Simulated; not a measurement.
System: C4H10Si2, net charge 0, singlet state. 
Geometry from a B3LYP-D3(BJ)/def2-TZVP optimisation:
```
C
H 1 1.0938
H 1 1.0948 2 106.06
C 1 1.5453 2 110.88 3 -119.63
H 4 1.0938 1 110.88 2 52.24
H 4 1.0948 5 106.06 1 119.63
Si 1 1.8817 2 109.33 3 116.42
H 7 1.4849 1 111.15 2 -70.25
H 7 1.4871 8 107.41 1 -120.78
C 7 1.8718 8 109.30 9 -118.79
C 10 1.3417 7 124.64 8 -133.02
H 10 1.0904 11 117.99 7 -178.99
H 11 1.0904 10 117.99 12 -0.61
Si 11 1.8718 13 117.37 10 -179.06
H 14 1.4849 11 109.30 13 45.98
H 14 1.4871 15 107.41 11 118.79
```
Charge 0, spin multiplicity 1.

Total electronic energies in hartree. Valence correlation only, unless marked. Spin-orbit coupling is left out. Non-relativistic. CBS marks a two-point X^-3 extrapolation of the correlation energy; Hartree-Fock from the larger set. The bracket is a focal-point correction in the basis named.

| level | program | energy (Eh) |
|---|---|---|
| HF/STO-3G | unnamed code | -726.67550 |
| HF/cc-pVTZ | unnamed code | -735.23212 |
| HF/cc-pwCVTZ | unnamed code | -735.24191 |
| revPBE/def2-TZVPD | unnamed code | -737.31768 |
| PBE0/6-31G* | unnamed code | -736.93937 |
| PBE0-D4/def2-TZVP | unnamed code + dftd4 | -737.06520 |
| PBE0-D4/def2-TZVPD | unnamed code + dftd4 | -737.06593 |
| r2SCAN0/def2-TZVPD | unnamed code | -737.32127 |
| HSE06-D3(BJ)/def2-TZVPD | unnamed code + dftd3 | -737.04054 |
| CAM-B3LYP-D3(BJ)/def2-TZVPD | unnamed code + dftd3 | -737.42349 |
| CAM-B3LYP/def2-TZVPD | unnamed code | -737.40901 |
| LC-wPBE-D4/def2-TZVPD | unnamed code + dftd4 | ___ |
| wB97M-V/def2-TZVPD | unnamed code | -737.36336 |
| wB97X-V/def2-TZVPD | unnamed code | ___ |
| SCS-MP2/6-31G* | unnamed code | -735.78307 |
| SCS-MP2/cc-pV(D+d)Z | unnamed code | -735.91876 |
| SCS-MP2/cc-pwCVTZ | unnamed code | -736.17408 |
| CCSD/6-31G* | unnamed code | -735.85487 |
| CCSD/aug-cc-pV(D+d)Z | unnamed code | -736.03304 |
| CCSD(T)/6-31G* | unnamed code | -735.88138 |
| CCSD(T)/aug-cc-pV(T+d)Z | unnamed code | -736.27587 |
| RI-MP2/CBS(aug-cc-pV(T+d)Z,aug-cc-pV(Q+d)Z)+[CCSD(T)-MP2]/aug-cc-pV(T+d)Z | unnamed code | -736.3787 |
| CCSD(T)/CBS(cc-pV(T+d)Z,cc-pV(Q+d)Z) | unnamed code | -736.3646 |

Q: Complete the blanks.

A: 
- LC-wPBE-D4/def2-TZVPD, energy (Eh): -737.22537
- wB97X-V/def2-TZVPD, energy (Eh): -737.36235
